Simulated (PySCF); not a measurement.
Al(F)(Cl)2(OH2) (AlCl2FH2O), SMILES O.[Cl][Al]([F])[Cl] (of its parts, which are bonded in the computed structure), neutral, multiplicity 1. The structure is a stationary point at PBE-D3(BJ)/def2-SVP.

Method: PBE-D3(BJ)/def2-SVP (PySCF).

Harmonic wavenumbers (cm⁻¹): 112, 126, 149, 195, 222, 268, 403, 457, 517, 604, 675, 843, 1551, 3599, 3694. Rotational constants (GHz): 2.557, 1.657, 1.364; symmetry number 1.

Problem. Work out the zero-point energy and the ideal-gas rigid-rotor harmonic-oscillator thermochemistry at 298.15 K and 1 atm.

Solution. ZPE = ½ Σ hcν = ½ × 13413 cm⁻¹ = 80.23 kJ/mol. H − E(el) = 102.57 kJ/mol. Entropy in J/(mol K): translation 169.91, rotation 118.87, vibration 75.21, total 363.99. G − E(el) = -5.96 kJ/mol. Cp = 107.42 J/(mol K). Modes under 150 cm⁻¹ make the vibrational entropy uncertain.
